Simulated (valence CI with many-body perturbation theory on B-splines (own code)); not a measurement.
Forbidden lines of Es LXXXVII

Method: relativistic CI+MBPT: three valence electrons over a frozen Dirac-Fock core [Ne], a basis of 11 s, 11 p, 10 d, 8 f, 5 g, 2 h functions for each j, with the one-electron correlation potential Σ1, the two-electron term Σ2, the three-electron term Σ3, Breit, model QED; selected CI, second order for the rest, scaled by the run's own slope (own B-spline code, finite nucleus).

The last digits are not significant, and no measured levels were compared; by estimate large intervals hold to a few tenths of a per cent, small ones and those within an open d or f shell to about a per cent.

Lines 1 to 13 of 13 in falling wavelength, among levels below 7030.8 eV, chosen from the decays that carry over 1 % of a level's rate. Wavelengths and rates use the calculated energies. Electric multipoles are in the length gauge with retardation, E1 and E2 with the static RPA response of the core. M1 uses the relativistic operator with retardation. S is in atomic units (e²a₀⁴ for E2 and M2, e²a₀⁶ for E3), for M1 in squared Bohr magnetons. Weak lines are less certain than strong ones. Lines between different terms over intervals too small for the method are left out, as are lines whose strength nearly cancels. The highest levels of a list are the least certain.

Levels are named by their leading jj configuration (3d3/2^4 stands for four electrons in 3d with j = 3/2), which in mixed levels can hold well under half, so a name can repeat and another be missing. Letters in brackets count levels of one name in rising energy.

| λ vac (Å) | Upper | Lower | Type | A (s⁻¹) | S (a.u.) |
| --- | --- | --- | --- | --- | --- |
| 8.340 | (3s 3p3/2 3d5/2) J=9/2 | (3s 3p1/2 3d5/2) J=7/2 | M1 | 1.53e+10 | 3.29e+00 |
| 8.340 | (3s 3p3/2 3d5/2) J=9/2 | (3s 3p1/2 3d5/2) J=7/2 | E2 | 5.65e+08 | 2.04e-04 |
| 8.312 | (3s 3p1/2 3p3/2) J=3/2 [a] | (3s 3p1/2^2) J=1/2 | M1 | 1.61e+10 | 1.37e+00 |
| 8.211 | (3s 3p3/2 3d5/2) J=9/2 | (3s 3p1/2 3d5/2) J=5/2 [a] | E2 | 1.08e+09 | 3.60e-04 |
| 8.160 | (3s 3p1/2 3p3/2) J=5/2 | (3s 3p1/2^2) J=1/2 | E2 | 1.47e+09 | 2.85e-04 |
| 8.053 | (3s^2 3p3/2) J=3/2 | (3s^2 3p1/2) J=1/2 | M1 | 1.54e+10 | 1.20e+00 |
| 8.053 | (3s^2 3p3/2) J=3/2 | (3s^2 3p1/2) J=1/2 | E2 | 1.83e+09 | 2.22e-04 |
| 5.904 | (3s 3p1/2 3d3/2) J=5/2 | (3s^2 3p1/2) J=1/2 | E2 | 5.13e+09 | 1.97e-04 |
| 5.831 | (3p1/2^2 3d3/2) J=3/2 | (3s 3p1/2^2) J=1/2 | E2 | 8.19e+09 | 1.97e-04 |
| 5.058 | (3s 3p1/2 3d5/2) J=5/2 [b] | (3s^2 3p1/2) J=1/2 | E2 | 1.89e+10 | 3.35e-04 |
| 5.051 | (3p1/2 3d3/2 3d5/2) J=9/2 | (3s 3p1/2 3d3/2) J=5/2 | E2 | 1.51e+10 | 4.44e-04 |
| 5.031 | (3p1/2^2 3d5/2) J=5/2 | (3s 3p1/2^2) J=1/2 | E2 | 1.62e+10 | 2.80e-04 |
| 2.494 | (3s^2 4p1/2) J=1/2 | (3s^2 3p3/2) J=3/2 | E2 | 1.31e+12 | 2.26e-04 |

Time and hardware: the run behind this took 28 s of wall time on one thread of AMD EPYC 9R45 (Zen 5). The host was shared, so the time is rough.
